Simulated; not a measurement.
All-electron atom: Pt+ in [Xe] 4f14 5d9.

Method: Dirac Kohn-Sham, LDA (Slater exchange, VWN5 correlation), spin-unpolarised, spherical densities, finite nucleus; open shells are shared between the two j in proportion to 2j + 1; Fermi nuclear charge, rms radius 5.427 fm; computed with a radial shooting solver on a logarithmic mesh with Libxc functionals.

Energy parts (hartree):
total: -18432.2501
kinetic: 21069.4066
electron-nucleus: -46319.1322
Hartree: 7164.0439
exchange-correlation: -346.5684

Orbitals (lengths in bohr, moments of r in powers of bohr):
1s1/2: occ. 2; eigenvalue (hartree) -2874.433; <r^4> 4.534e-07; <r> 0.01716
2s1/2: occ. 2; eigenvalue (hartree) -504.9138; <r^4> 0.00006636; <r> 0.07175
2p1/2: occ. 2; eigenvalue (hartree) -484.2512; <r^4> 0.00003949; <r> 0.05908
2p3/2: occ. 4; eigenvalue (hartree) -420.7854; <r^4> 0.00006038; <r> 0.06751
3s1/2: occ. 2; eigenvalue (hartree) -118.8099; <r^4> 0.002423; <r> 0.1867
3p1/2: occ. 2; eigenvalue (hartree) -109.4758; <r^4> 0.002115; <r> 0.1769
3p3/2: occ. 4; eigenvalue (hartree) -95.52831; <r^4> 0.002893; <r> 0.1924
3d3/2: occ. 4; eigenvalue (hartree) -79.86674; <r^4> 0.001927; <r> 0.1676
3d5/2: occ. 6; eigenvalue (hartree) -76.85766; <r^4> 0.002118; <r> 0.1724
4s1/2: occ. 2; eigenvalue (hartree) -25.74130; <r^4> 0.05502; <r> 0.4153
4p1/2: occ. 2; eigenvalue (hartree) -21.77563; <r^4> 0.05893; <r> 0.4180
4p3/2: occ. 4; eigenvalue (hartree) -18.44476; <r^4> 0.08026; <r> 0.4522
4d3/2: occ. 4; eigenvalue (hartree) -11.92092; <r^4> 0.09732; <r> 0.4619
4d5/2: occ. 6; eigenvalue (hartree) -11.30136; <r^4> 0.1070; <r> 0.4732
5s1/2: occ. 2; eigenvalue (hartree) -4.04888; <r^4> 1.521; <r> 0.9529
4f5/2: occ. 6; eigenvalue (hartree) -2.95801; <r^4> 0.2158; <r> 0.5126
4f7/2: occ. 8; eigenvalue (hartree) -2.83094; <r^4> 0.2294; <r> 0.5200
5p1/2: occ. 2; eigenvalue (hartree) -2.77852; <r^4> 2.225; <r> 1.034
5p3/2: occ. 4; eigenvalue (hartree) -2.22446; <r^4> 3.281; <r> 1.135
5d3/2: occ. 3.6; eigenvalue (hartree) -0.56781; <r^4> 18.06; <r> 1.606
5d5/2: occ. 5.4; eigenvalue (hartree) -0.51702; <r^4> 21.89; <r> 1.678
6s1/2: occ. 0; eigenvalue (hartree) -0.48698; <r^4> 102.3; <r> 2.681
6p1/2: occ. 0; eigenvalue (hartree) -0.27925; <r^4> 273.3; <r> 3.376
6p3/2: occ. 0; eigenvalue (hartree) -0.24143; <r^4> 400.6; <r> 3.724

The highest occupied level is 5d5/2 at -14.069 eV. The density falls to 0.001 e/bohr^3 at r = 3.85 bohr. The electron density at the nucleus is 1.966e+06 e/bohr^3.

Run time: the calculation behind this took 0.16 s (wall time) on one thread (processor not recorded).
